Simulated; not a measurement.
`BN[SiH](C)C` and `BN[SiH2]C` differ in one atom or group.

PBE0-D4/def2-TZVP geometries, multiplicity 1. Each molecule was computed in one conformer, which needn't be the lowest.

```
                                      property  `BN[SiH](C)C`
           HOMO energy (B3LYP/def2-TZVPP) / eV          -7.90
           HOMO–LUMO gap (PBE/def2-TZVPP) / eV           5.91
           LUMO energy (B3LYP/def2-TZVPP) / eV          -0.24
size of the dipole moment (PBE/def2-TZVPP) / D           1.67
            LUMO energy (PBE0/def2-TZVPP) / eV           0.00
             LUMO energy (PBE/def2-TZVPP) / eV          -0.96
```

Problem. Give the same properties after the change, and the shifts. (Estimate.)

Solution. The program gave:
| property | `BN[SiH2]C` | shift |
| --- | --- | --- |
| HOMO energy (B3LYP/def2-TZVPP) / eV | -8.07 | -0.17 |
| HOMO–LUMO gap (PBE/def2-TZVPP) / eV | 5.99 | 0.08 |
| LUMO energy (B3LYP/def2-TZVPP) / eV | -0.31 | -0.07 |
| size of the dipole moment (PBE/def2-TZVPP) / D | 2.00 | 0.33 |
| LUMO energy (PBE0/def2-TZVPP) / eV | -0.08 | -0.08 |
| LUMO energy (PBE/def2-TZVPP) / eV | -1.05 | -0.09 |

With PBE0 the HOMO falls by 0.17 eV and the LUMO falls by 0.08 eV, so the gap widens by about 0.09 eV. PBE moves the HOMO by -0.17 eV and ωB97M-V by -0.18 eV. The zero-point energy changes by -75.6 kJ/mol with -9 modes. Dipoles are sizes alone; their direction can turn.

B3LYP here is the variant with VWN-RPA as its local correlation; programs differ in this.

Positive LUMOs are unbound, so they and the gaps depend on the basis.

Wall times of runs on species here (12 to 15 atoms): PBE0-D4/def2-TZVPP single point (2 runs), 3.3 to 5 s each; B97M-V/def2-TZVPP single point (2 runs), 9.5 to 14 s each; wB97M-V/def2-TZVPP single point (2 runs), 13 to 15 s each; PBE0-D4/def2-TZVP relaxation (2 runs), 22 to 37 s each; PBE0-D4/def2-TZVP vibrational analysis (2 runs), 3.4 to 3.8 min each. They ran on 2 to 4 threads of Arm Neoverse V2 (where recorded). Some hosts were shared, so the times are rough. The program was a development build.
